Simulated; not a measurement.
Valence configurations of No+ (all share [Rn]). Calculated with a radial shooting solver on a logarithmic mesh with Libxc functionals: scalar-relativistic Kohn-Sham, BLYP, spin-polarised, spherical densities, finite nucleus; open shells are filled with parallel spins first (spin-orbit coupling, left out, can overturn this in heavy ions); Fermi nuclear charge, rms radius 5.9 fm (estimated from 0.836 A^(1/3) + 0.57 fm). Energies are relative to 5f14 7s1; eigenvalues in eV for spin up.

| valence | E (eV) | moment (Bohr magnetons) | e(5f) | e(6d) | e(7p) | e(7s) |
|---|---|---|---|---|---|---|
| 5f14 7s1 | 0.000 | 1 | -12.629 | - | - | -10.095 |
| 5f14 6d1 | 3.906 | 1 | -11.919 | -5.832 | - | - |
| 5f14 7p1 | 4.821 | 1 | -14.502 | - | -6.271 | - |
| 5f13 7s2 | 5.166 | 1 | -19.160 | - | - | -11.302 |
| 5f13 6d1 7s1 | 7.940 | 3 | -17.907 | -7.781 | - | -11.200 |
| 5f13 7s1 7p1 | 10.244 | 3 | -20.938 | - | -7.022 | -12.764 |
| 5f12.5 6d2 7p0.5 | 17.385 | 4 | -20.789 | -8.797 | -6.354 | - |
| 5f12 6d2 7s1 | 18.920 | 5 | -23.122 | -9.180 | - | -12.027 |
| 5f12 6d2 7p1 | 24.823 | 5 | -24.861 | -10.469 | -7.052 | - |
| 5f11.5 6d2.5 7s1 | 25.566 | 6 | -25.733 | -9.839 | - | -12.374 |

NIST lists [Rn] 5f14 7s1 as the ground configuration; this level of theory agrees among the configurations tried. The energies are those of spherical high-spin densities, not of single terms.

Cost: 10 timed runs behind this took 0.33 to 0.38 s of wall time each (median 0.35 s), on one thread (processor not recorded).
